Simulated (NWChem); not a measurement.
Species: Al$_{2}$F$_{6}$; SMILES of its parts [F][Al]([F])[F].[F][Al]([F])[F]

```xyz
8

Al     0.0000     1.3787     0.0000
Al     0.0000    -1.3787     0.0000
F      0.0000     0.0000     1.1807
F      1.4429     2.1596     0.0000
F     -1.4429     2.1596     0.0000
F      0.0000     0.0000    -1.1807
F      1.4429    -2.1596     0.0000
F     -1.4429    -2.1596     0.0000
```
Atoms are numbered in this order, from 1.

All runs: NWChem. Pople sets run with spherical d functions. Structure relaxed at the B3LYP/6-31G* (spherical d) level. Total energies compare along this basis series because the functional is fixed.

```csv
level,basis functions,energy (Ha),highest occupied level (eV),orbital gap (eV)
TPSS/STO-3G,48,-1069.8192,-2.31,7.03
TPSS/3-21G,80,-1078.5602,-8.95,7.04
TPSS/6-31G*,120,-1084.4432,-9.52,7.68
TPSS/6-31+G*,152,-1084.4911,-10.10,7.81
TPSS/6-311G**,160,-1084.6679,-9.90,7.83
TPSS/6-311++G**,192,-1084.6893,?,7.81
```

**Question.** What belongs in the gaps?

**Answer.** 
- TPSS/6-311++G**, highest occupied level (eV): -10.19
